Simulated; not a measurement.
Reactions of `N[SiH](O)BO`.

Gas-phase electronic energies from the program, PBE0-D4/def2-TZVP geometries. CCSD(T)/CBS adds triple-zeta CCSD(T) − MP2 to the extrapolated MP2 energy (def2 sets, frozen cores). This one scheme is used for every species. Functionals use def2-TZVPP. B3LYP here is the variant with VWN-RPA as its local correlation; programs differ in this. Elements past krypton have def2 core potentials. For Sn outer-core shells are correlated without core-valence functions, which leaves a few kJ/mol of doubt a bond. Each species was taken in one conformer, which may not be the lowest.

```
                                                           reaction  MP2/CBS(def2) (kJ/mol)  B3LYP-D4 (kJ/mol)  PBE0-D4 (kJ/mol)  B2PLYP (kJ/mol)  CCSD(T)/CBS(def2) (kJ/mol)
  `N[SiH](O)BO` + `N[Si](F)(F)Cl` → `N[SiH](O)[Si](N)(F)F` + `OBCl`                     -12                -21               -21              -15                         -12
`N[SiH](O)BO` + `[SiH3][SiH2]Cl` → `N[SiH](O)[SiH2][SiH3]` + `OBCl`                     -39                -42               -48              -39                         -39
   `N[SiH](O)BO` + `C[CH](C)[SnH3]` → `CC(C)BO` + `N[SiH](O)[SnH3]`                     -69                -72               -76              -71                         -68
                    `N[SiH](O)BO` + `NCCO` → `OBCCO` + `N[SiH](N)O`                    -190               -176              -172             -181                        -180
   `N[SiH](O)BO` + `N[SiH](O)Cl` → `N[Si@H](Cl)O[Si@@H](N)O` + `BO`                    -177               -172              -157             -170                        -170
                      `N[SiH](O)BO` + `CCF` → `OB[SiH](O)F` + `CCN`                     -99                -88               -88              -92                         -95
                          `N[SiH](O)BO` + H₂O → `N[SiH](O)O` + `BO`                    -154               -149              -138             -155                        -148
            `N[SiH](O)BO` + `B[SiH2]N` → `BBO` + `N[SiH2][SiH](N)O`                     -18                -21               -22              -17                         -16
`N[SiH](O)BO` + `N[Si](F)(Cl)Cl` → `N[SiH](O)[Si](N)(Cl)Cl` + `OBF`                     -34                -44               -46              -34                         -32
          `N[SiH](O)BO` + `CC[SiH2]O` → `C[SiH](O)BO` + `NC[SiH2]O`                     106                 98                94              100                         101
```

Largest T1 diagnostic: 0.014, for `BO`.

Wall-clock times of runs on species here (3 to 14 atoms): PBE0-D4/def2-TZVPP single point (29 runs), 0.2 to 11 s each on 2 to 4 threads, plus one NVIDIA H100 GPU for 4 of the runs; B3LYP-D4/def2-TZVPP single point (29 runs), 0.25 to 14 s each on 2 to 4 threads, plus one NVIDIA H100 GPU for 4 of the runs; CCSD(T)/def2-TZVPP single point (29 runs), 0.3 s to 6.1 min each on 2 to 4 threads, plus one NVIDIA H100 GPU for 7 of the runs; PBE0-D4/def2-TZVP relaxation (29 runs), 0.8 s to 3.5 min each on 2 to 4 threads, plus one NVIDIA H100 GPU for 4 of the runs; PBE0-D4/def2-TZVP vibrational analysis (21 runs), 0.8 s to 4.9 min each on 2 to 4 threads. They ran on various AMD EPYC, Arm Neoverse and Intel Xeon processors (where recorded). Some hosts and some GPUs were shared, and the program was a development build.
